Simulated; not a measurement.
The gradient vanishes at this geometry of SiCl2.

```xyz
3

Si     0.0000     0.0000     0.0000
Cl     0.0000     0.0000     2.1921
Cl     0.0000     0.0000    -2.1921
```
Charge 0, spin multiplicity 1.

Q: Minimum or saddle, according to r2SCAN0/def2-TZVP, restricted?

A: Saddle of order 2, 252i, 252i cm⁻¹. Vibrational wavenumbers (cm⁻¹): 252i, 252i, 307, 414. The lowest imaginary mode moves mainly Si1. Stepping along it and relaxing lowers the energy by 194.9 kJ/mol: the bonds are kept, in a shape that is bent, 101° (that point against this one: Cl–Si 2.07 against 2.19 Å; sorted bond angles differing by up to 79°), and the point group is then C2v (minimum).
